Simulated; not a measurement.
A geometry optimisation was started from the structure below. WF4(OH) (intended: SMILES [OH][W]([F])([F])([F])[F]), every atom displaced at random, sigma 0.20 A.

```xyz
7

W     -0.4006    -0.3947    -0.1027
F      1.6988    -1.2967    -0.6815
F     -1.2668     0.0210     1.4602
F     -1.8342     0.0978    -1.0250
F     -0.5279    -1.8666     0.1902
O      0.9292     1.3733     0.0333
H      1.4015     2.0658     0.1255
```
Charge 0, spin multiplicity 2.

**Question.** Where does a relaxation with PBE0/def2-TZVP with def2 ECPs, unrestricted as run take it?

**Answer.** After 18 energy evaluations the energy has fallen by 700.4 kJ/mol and the intended bonds are there. The end point (Cs): minimum.

Final geometry:
```xyz
7

W     -0.1683    -0.3421    -0.1584
F      0.8245    -1.2390    -1.4815
F     -1.1874     0.5503     1.1774
F     -1.4178     0.1024    -1.4187
F      0.0991    -1.7520     0.9764
O      1.0617     1.0177     0.1162
H      0.7883     1.6626     0.7887
```

At the end point <S²> = 0.75. Spin–orbit coupling is left out, which matters for heavy atoms. The multiplicity was held at 2; other spin states were not compared, and one may lie lower. Bonds are judged by distance (1.2 times the sum of covalent radii, 1.32 for bridging hydrogen, 1.5 where pieces are held stiffly; atoms across a flat four-ring of two O, N, S or halogen bridges, and doubly bridged s-block atoms, are not joined).
